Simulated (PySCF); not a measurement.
A geometry optimisation, step by step.

Species: Au(CO)(CN), C2AuNO (singlet state).
Bonds: Au1–C2, Au1–C4, C2–O3, C4–N5.

Computed by this run: PBE0-D3(BJ)/def2-SVP geometry optimisation, gas phase, def2 core potentials past Kr in PySCF 2.14.0; density fitting, grid level 1; the optimiser is geomeTRIC in internal coordinates, started from a GFN2-xTB structure with every atom displaced at random (about 0.03 Å). 14 of its 15 geometries are shown. The frame can shift and turn from step to step; on so coarse a grid that alone can change the energy by a few meV, and forces under 0.02 eV/Å are noise.

Step 0: E = -9293.2707 eV, largest atomic force 3.473 eV/Å
```
atom  x, y, z in Å  |  force x, y, z in eV/Å
Au1     0.081    0.219    0.046    0.144   0.926  -0.952
C2      0.037    0.235    1.905    0.038  -0.220  -0.264
O3     -0.020   -0.289    2.887   -0.108  -0.384   2.524
C4      0.060   -0.040   -1.871   -0.444  -0.714  -3.370
N5     -0.083   -0.235   -3.028    0.370   0.393   2.061
```

Step 1: E = -9293.5301 eV, largest atomic force 0.743 eV/Å
```
atom  x, y, z in Å  |  force x, y, z in eV/Å
Au1     0.077    0.226    0.018    0.102   0.084  -0.253
C2      0.049    0.177    1.983   -0.134  -0.667  -0.297
O3     -0.030   -0.242    3.029    0.092   0.471   0.014
C4      0.049   -0.043   -1.975   -0.154   0.106   0.563
N5     -0.070   -0.228   -3.117    0.093   0.007  -0.027
```

Step 2: E = -9293.5789 eV, largest atomic force 0.470 eV/Å
```
atom  x, y, z in Å  |  force x, y, z in eV/Å
Au1     0.071    0.194    0.005    0.032  -0.002   0.112
C2      0.042    0.138    1.968   -0.054  -0.462  -0.065
O3     -0.013   -0.194    3.047    0.055   0.371  -0.186
C4      0.038   -0.042   -1.969   -0.081   0.130   0.412
N5     -0.063   -0.206   -3.114    0.048  -0.036  -0.273
```

Step 3: E = -9293.6301 eV, largest atomic force 0.366 eV/Å
```
atom  x, y, z in Å  |  force x, y, z in eV/Å
Au1     0.047    0.094    0.000   -0.006  -0.169   0.325
C2      0.044    0.044    1.951   -0.003   0.041   0.035
O3      0.021   -0.071    3.073    0.014   0.044  -0.077
C4      0.008   -0.039   -1.964   -0.025   0.093  -0.239
N5     -0.045   -0.139   -3.121    0.021  -0.009  -0.043
```

Step 4: E = -9293.6406 eV, largest atomic force 0.179 eV/Å
```
atom  x, y, z in Å  |  force x, y, z in eV/Å
Au1     0.033    0.031    0.006   -0.051  -0.126   0.117
C2      0.038    0.014    1.952    0.047   0.096  -0.006
O3      0.040   -0.011    3.080   -0.014  -0.021   0.017
C4     -0.003   -0.041   -1.970    0.015   0.048  -0.106
N5     -0.034   -0.104   -3.131    0.003   0.004  -0.022
```

Step 5: E = -9293.6432 eV, largest atomic force 0.131 eV/Å
```
atom  x, y, z in Å  |  force x, y, z in eV/Å
Au1     0.020   -0.012    0.010    0.041  -0.033  -0.020
C2      0.049    0.004    1.955   -0.063   0.052   0.103
O3      0.043    0.023    3.084    0.033  -0.024  -0.096
C4     -0.010   -0.044   -1.974   -0.013  -0.011  -0.029
N5     -0.027   -0.082   -3.137    0.001   0.017   0.043
```

Step 6: E = -9293.6337 eV, largest atomic force 0.993 eV/Å
```
atom  x, y, z in Å  |  force x, y, z in eV/Å
Au1     0.007   -0.063    0.012    0.164   0.113  -0.086
C2      0.069   -0.004    1.954   -0.243   0.007   0.963
O3      0.043    0.059    3.088    0.127  -0.056  -0.956
C4     -0.024   -0.048   -1.976   -0.037  -0.092   0.038
N5     -0.019   -0.055   -3.139   -0.011   0.027   0.041
```

Step 8: E = -9293.6413 eV, largest atomic force 0.715 eV/Å
```
atom  x, y, z in Å  |  force x, y, z in eV/Å
Au1     0.022   -0.017    0.009    0.008   0.068  -0.005
C2      0.047    0.017    1.954   -0.027  -0.074   0.702
O3      0.046    0.016    3.088    0.018   0.036  -0.714
C4     -0.011   -0.046   -1.975    0.004  -0.051  -0.063
N5     -0.028   -0.080   -3.138   -0.002   0.021   0.081
```

Step 9: E = -9293.6433 eV, largest atomic force 0.298 eV/Å
```
atom  x, y, z in Å  |  force x, y, z in eV/Å
Au1     0.022   -0.018    0.010    0.024   0.015  -0.008
C2      0.049    0.010    1.955   -0.045  -0.013  -0.284
O3      0.044    0.023    3.081    0.025   0.008   0.297
C4     -0.011   -0.048   -1.973   -0.004  -0.023  -0.004
N5     -0.029   -0.078   -3.136   -0.001   0.013  -0.001
```

Step 10: E = -9293.6422 eV, largest atomic force 0.181 eV/Å
```
atom  x, y, z in Å  |  force x, y, z in eV/Å
Au1     0.030    0.011    0.008   -0.034  -0.109   0.032
C2      0.039    0.009    1.955    0.033   0.096   0.151
O3      0.043    0.007    3.084   -0.010  -0.030  -0.162
C4     -0.003   -0.045   -1.974    0.003   0.038  -0.101
N5     -0.034   -0.093   -3.136    0.009   0.005   0.080
```

Step 11: E = -9293.6435 eV, largest atomic force 0.081 eV/Å
```
atom  x, y, z in Å  |  force x, y, z in eV/Å
Au1     0.027   -0.003    0.009   -0.014  -0.051   0.014
C2      0.043    0.009    1.955    0.004   0.048   0.066
O3      0.045    0.016    3.084    0.004  -0.016  -0.070
C4     -0.007   -0.047   -1.974    0.004   0.010  -0.054
N5     -0.032   -0.085   -3.136    0.003   0.008   0.045
```

Step 12: E = -9293.6431 eV, largest atomic force 0.335 eV/Å
```
atom  x, y, z in Å  |  force x, y, z in eV/Å
Au1     0.028   -0.006    0.009   -0.046  -0.013   0.013
C2      0.039    0.014    1.955    0.045   0.001   0.322
O3      0.047    0.014    3.085   -0.017   0.007  -0.335
C4     -0.007   -0.048   -1.975    0.016  -0.002  -0.019
N5     -0.033   -0.084   -3.137    0.001   0.007   0.019
```

Step 13: E = -9293.6437 eV, largest atomic force 0.066 eV/Å
```
atom  x, y, z in Å  |  force x, y, z in eV/Å
Au1     0.026   -0.008    0.009   -0.030  -0.001   0.005
C2      0.040    0.014    1.955    0.026  -0.010   0.059
O3      0.047    0.015    3.084   -0.008   0.010  -0.063
C4     -0.007   -0.049   -1.974    0.011  -0.007   0.009
N5     -0.032   -0.082   -3.136    0.001   0.007  -0.010
```

Step 14: E = -9293.6438 eV, largest atomic force 0.022 eV/Å
```
atom  x, y, z in Å  |  force x, y, z in eV/Å
Au1     0.023   -0.012    0.010   -0.017   0.008   0.000
C2      0.041    0.014    1.955    0.012  -0.016  -0.008
O3      0.048    0.017    3.083   -0.002   0.012   0.008
C4     -0.008   -0.050   -1.974    0.005  -0.010  -0.001
N5     -0.030   -0.080   -3.136    0.002   0.007   0.001
```

Task: Summarise the path.

Result: The energy falls by 0.3731 eV from step 0 to step 14; nine tenths of that is first reached at step 3. It rises by more than 0.2 meV at steps 6, 7, 10 and 12. The largest force goes from 3.473 to 0.022 eV/Å. Among the bonds Au1–C2 changes most, from 1.860 to 1.946 Å; the atoms move by 0.244 Å rms after alignment.

Task: Follow the three bonds and two angles with the largest change from start to end.

Result: 
```
step  E above end (eV)  largest force (eV/Å)  Au1–C2 (Å)  Au1–C4 (Å)  C4–N5 (Å)  Au1–C2–O3 (°)  C2–Au1–C4 (°)
   0            0.3731                 3.473       1.860       1.934      1.182          151.4          172.5
   1            0.1137                 0.743       1.965       2.012      1.162          159.4          170.7
   2            0.0649                 0.470       1.964       1.989      1.161          164.4          171.3
   3            0.0137                 0.366       1.952       1.969      1.163          175.5          174.5
   4            0.0032                 0.179       1.946       1.978      1.163          179.2          177.3
   5            0.0006                 0.131       1.945       1.985      1.163          178.8          179.6
   6            0.0101                 0.993       1.944       1.989      1.163          176.6          177.6
   7            0.9271                10.545       1.947       1.993      1.172          152.8          177.4
   8            0.0025                 0.715       1.945       1.985      1.163          178.7          179.7
   9            0.0005                 0.298       1.946       1.984      1.163          179.0          179.8
  10            0.0016                 0.181       1.947       1.983      1.163          179.9          178.1
  11            0.0004                 0.081       1.946       1.984      1.163          179.6          179.0
  12            0.0007                 0.335       1.946       1.984      1.163          179.4          179.1
  13            0.0001                 0.066       1.946       1.984      1.163          179.4          179.3
  14            0.0000                 0.022       1.946       1.984      1.163          179.4          179.5
```

What follows is the cost of the whole optimisation. The run took 47 s on an AMD EPYC 7R43 with one thread, no GPU, on a shared host, and the process peaked at 0.35 GiB of memory.
